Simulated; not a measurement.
Reactions of AlBCl2H3N, SMILES `N[BH][Al]([Cl])[Cl]`.

Computed with an electronic-structure code on PBE0-D4/def2-TZVP structures; ΔE is electronic, products minus reactants. CCSD(T)/CBS adds triple-zeta CCSD(T) − MP2 to the extrapolated MP2 energy (def2 sets, frozen cores). This one scheme is used for every species. For Br, Ge outer-core shells are correlated without core-valence functions, which leaves a few kJ/mol of doubt a bond. Scalar relativity is left out up to krypton. Each species was taken in one conformer, which may not be the lowest.

Problem. Order these by ΔE at CCSD(T)/CBS, lowest first. (Best estimate.)
A. `N[BH][Al]([Cl])[Cl]` + `S[S][GeH3]` → `[SH][Al]([Cl])[Cl]` + `NB[S][GeH3]`
B. `N[BH][Al]([Cl])[Cl]` + `O[SiH2]F` → `NBO[SiH2]F` + `[Cl][AlH][Cl]`
C. `N[BH][Al]([Cl])[Cl]` + HBr → `NBBr` + `[Cl][AlH][Cl]`
D. `N[BH][Al]([Cl])[Cl]` + `C#N` → `N#[C][Al]([Cl])[Cl]` + `BN`
E. `N[BH][Al]([Cl])[Cl]` + `CC(C)[SiH3]` → `CC(C)BN` + `[SiH3][Al]([Cl])[Cl]`
F. `N[BH][Al]([Cl])[Cl]` + `N=CCl` → `[Cl][Al]([Cl])[Cl]` + `N=CBN`

Solution. A (-234.0 kJ/mol), F (-211.4 kJ/mol), B (-130.8 kJ/mol), C (-97.1 kJ/mol), D (-71.6 kJ/mol), E (-29.4 kJ/mol).

Largest T1 diagnostic: 0.014, for `C#N`.

Wall-clock times of runs on species here (2 to 15 atoms): PBE0-D4/def2-TZVP relaxation (18 runs), 1.3 s to 2.2 min each; PBE0-D4/def2-TZVP vibrational analysis (17 runs), 3.5 s to 3.7 min each. They ran on 2 to 4 threads of various AMD EPYC, Arm Neoverse and Intel Xeon processors (where recorded). Some hosts were shared, and the program was a development build.
